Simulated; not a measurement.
The same substitution along the group B, Al, Ga.

Gas-phase electronic energies from the program, PBE0-D4/def2-TZVP geometries. CBS: MP2 limit from def2 TZ/QZ plus the TZ coupled-cluster correction, frozen cores. This one scheme is used for every species. DFT in def2-TZVPP. For Ga outer-core shells are correlated without core-valence functions, which leaves a few kJ/mol of doubt a bond. Scalar relativity is left out up to krypton. One conformer a species, not always the lowest.

| reaction | CCSD/CBS(def2) (kcal/mol) | PBE-D4 (kcal/mol) | B2PLYP (kcal/mol) | CCSD(T)/CBS(def2) (kcal/mol) |
| --- | --- | --- | --- | --- |
| `N=CBO` + H₂S → `N=CS` + `BO` | 10.1 | 6.6 | 8.1 | 9.7 |
| `N=[CH][AlH][OH]` + H₂S → `N=CS` + `[OH][AlH2]` | 3.6 | -0.1 | 1.8 | 3.2 |
| `N=[CH][GaH][OH]` + H₂S → `N=CS` + `[OH][GaH2]` | 1.1 | -2.9 | -1.1 | 0.8 |

Largest T1 diagnostic: 0.015, for `[OH][GaH2]`.

Wall-clock times of runs on species here: PBE0-D4/def2-TZVP vibrational analysis (7 runs), 2.9 s to 2.2 min each. They ran on 2 threads of Arm Neoverse V1 or Arm Neoverse V2 (where recorded). Some shared hosts; development build.
